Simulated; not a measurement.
Reactions of C3H6O2Si, SMILES `C=C=C(O)[SiH2]O`.

Calculated with an electronic-structure code (gas phase, PBE0-D4/def2-TZVP geometries, no zero-point term in ΔE). CCSD(T)/CBS is the MP2 limit (def2-TZVPP, def2-QZVPP) plus CCSD(T) − MP2 in def2-TZVPP, frozen cores. This one scheme is used for every species, atoms too. Functionals use def2-TZVPP. B3LYP here is the variant with VWN-RPA as its local correlation; programs differ in this. Open shells (•) are unrestricted, without spin–orbit coupling. Spin–orbit coupling would lower the free atoms: a little for C, O, Si. Each species was taken in one conformer, which may not be the lowest.

```json
{"reaction": "`C=C=C(O)[SiH2]O` + H–F → `C=C=C(O)F` + `O[SiH3]`", "PBE0-D4 (kJ/mol)": "83", "r2SCAN-D4 (kJ/mol)": "78", "B3LYP-D4 (kJ/mol)": "82", "B2PLYP (kJ/mol)": "81", "CCSD(T)/CBS(def2) (kJ/mol)": "96"}
{"reaction": "`C=C=C(O)[SiH2]O` → 3 C• + 6 H• + 2 O• + Si•", "PBE0-D4 (kJ/mol)": "4834", "r2SCAN-D4 (kJ/mol)": "4846", "B3LYP-D4 (kJ/mol)": "4825", "B2PLYP (kJ/mol)": "4778", "CCSD(T)/CBS(def2) (kJ/mol)": "4827"}
{"reaction": "`C=C=C(O)[SiH2]O` + `NC=O` → `O=CN[SiH2]O` + `C=C=CO`", "PBE0-D4 (kJ/mol)": "-58", "r2SCAN-D4 (kJ/mol)": "-61", "B3LYP-D4 (kJ/mol)": "-60", "B2PLYP (kJ/mol)": "-63", "CCSD(T)/CBS(def2) (kJ/mol)": "-66"}
{"reaction": "`C=C=C(O)[SiH2]O` + `N[SiH](O)Cl` → `O[SiH2]N[SiH](O)Cl` + `C=C=CO`", "PBE0-D4 (kJ/mol)": "-58", "r2SCAN-D4 (kJ/mol)": "-60", "B3LYP-D4 (kJ/mol)": "-61", "B2PLYP (kJ/mol)": "-59", "CCSD(T)/CBS(def2) (kJ/mol)": "-61"}
{"reaction": "`C=C=C(O)[SiH2]O` + `COC` → `COC[SiH2]O` + `C=C=CO`", "PBE0-D4 (kJ/mol)": "27", "r2SCAN-D4 (kJ/mol)": "27", "B3LYP-D4 (kJ/mol)": "29", "B2PLYP (kJ/mol)": "31", "CCSD(T)/CBS(def2) (kJ/mol)": "28"}
{"reaction": "`C=C=C(O)[SiH2]O` + `C=C[SiH](O)O` → `C=C[SiH](O)O[SiH2]O` + `C=C=CO`", "PBE0-D4 (kJ/mol)": "-112", "r2SCAN-D4 (kJ/mol)": "-117", "B3LYP-D4 (kJ/mol)": "-121", "B2PLYP (kJ/mol)": "-118", "CCSD(T)/CBS(def2) (kJ/mol)": "-119"}
{"reaction": "`C=C=C(O)[SiH2]O` → `COC#CO[SiH3]`", "PBE0-D4 (kJ/mol)": "206", "r2SCAN-D4 (kJ/mol)": "215", "B3LYP-D4 (kJ/mol)": "203", "B2PLYP (kJ/mol)": "198", "CCSD(T)/CBS(def2) (kJ/mol)": "210"}
```

Largest T1 diagnostic: 0.016, for `NC=O`.

Wall-clock times of runs on species here (2 to 15 atoms): CCSD(T)/def2-QZVPP single point, 0.75 s on 2 threads; B3LYP-D4/def2-TZVPP single point (14 runs), 0.25 to 7 s each on 2 to 4 threads, plus one NVIDIA H100 GPU for 2 of the runs; PBE0-D4/def2-TZVP relaxation (14 runs), 0.76 to 77 s each on 2 to 4 threads, plus one NVIDIA H100 GPU for 2 of the runs; PBE0-D4/def2-TZVP vibrational analysis (9 runs), 1.2 s to 2.7 min each on 2 to 4 threads. They ran on various AMD EPYC, Arm Neoverse and Intel Xeon processors (where recorded). Some hosts and some GPUs were shared, so the times are rough. The program was a development build.
